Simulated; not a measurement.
CH₆ClNOSi, SMILES `C[Si](N)(O)Cl`. Charge 0, multiplicity 1.

```
atom    x (Å)    y (Å)    z (Å)
  C1  -0.0546   1.4069   0.5092
 Si2  -0.1188  -0.3897   0.0806
  N3   0.9328  -0.7187  -1.2064
  O4  -1.5924  -0.9299  -0.3856
 Cl5   0.3241  -1.4351   1.8326
  H6   0.9615   1.7102   0.7734
  H7  -0.6988   1.6216   1.3641
  H8  -0.3875   2.0080  -0.3399
  H9   0.9057  -1.6120  -1.6705
 H10   1.8484  -0.3034  -1.2468
 H11  -2.1204  -1.3581   0.2893
```

(1) What are the harmonic wavenumbers in cm⁻¹ at PBE0-D4/def2-TZVP (finite differences of forces, unscaled)? (An estimate is asked.)

(2) Is this a minimum?

(3) Give the ideal-gas thermochemistry at 298.15 K and 1 bar (rigid rotor, harmonic oscillator; point group C1, symmetry number 1).

## Answers

(1) Computed: 149, 165, 183, 231, 253, 262, 298, 349, 395, 491, 698, 755, 781, 836, 859, 912, 978, 1283, 1445, 1447, 1579, 3056, 3140, 3148, 3613, 3710, 3931.

(2) Yes, all 27 modes are real.

(3) Zero-point energy 209.0 kJ/mol; H(298) − E = 232.6 kJ/mol; entropy 358.6 J/(mol·K), of which translation 167.7, rotation 114.0, vibration 76.9; G(298) − E = 125.6 kJ/mol.

Wall times of runs on this molecule (11 atoms): PBE0-D4/def2-TZVP relaxation, 40 s; PBE0-D4/def2-TZVP vibrational analysis, 2.9 min. They ran on 4 threads of Arm Neoverse V1. The hosts were shared, and the program was a development build.
